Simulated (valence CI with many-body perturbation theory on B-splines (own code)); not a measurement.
# Questions on Fm XXVIII

Method: configuration interaction combined with many-body perturbation theory (CI+MBPT): five valence electrons over a frozen Dirac-Fock core [Xe] 4f14, a basis of 7 s, 7 p, 8 d, 6 f, 4 g, 1 h functions for each j, with the one-electron correlation potential Σ1, the two-electron term Σ2, the three-electron term Σ3, Breit, model QED; selected CI, second order for the rest (own B-spline code, finite nucleus).

The last digits are not significant, and no measured levels were compared; by estimate large intervals hold to a few tenths of a per cent, small ones and those within an open d or f shell to about a per cent. Only levels of the ground parity were solved; by the run's estimate the other parity begins above the list, which can be wrong where configurations are misplaced.

Levels are named by their leading jj configuration (3d3/2^4 stands for four electrons in 3d with j = 3/2), which in mixed levels can hold well under half, so a name can repeat and another be missing.

Rates and lifetimes use the calculated energies. Strong lines usually hold to 10 to 20 %, long lifetimes can be off by a factor of two.

Q: What is the ground level?

A: (5d3/2^4 5d5/2) J=5/2, composition 25 % 5d5 4P + 25 % 5d5 2D + 18 % 5d5 2F, g = 1.286.

Q: How well does LS coupling describe the low levels?

A: Among the lowest 20 levels the leading LS term, summed over configurations, holds 49 % on average. For single configurations the figures are 48 % in LS and 97 % in jj coupling. Terms mix most in the J = 5/2 level at 0.000 eV, where the leading one holds 25 %.

Q: What is the ionisation energy?

A: 783.63 eV; NIST lists 782 ± 4 eV (theoretical).

The run behind this took 5.7 min of wall time on one thread of Arm Neoverse V1. The host was shared with other jobs.
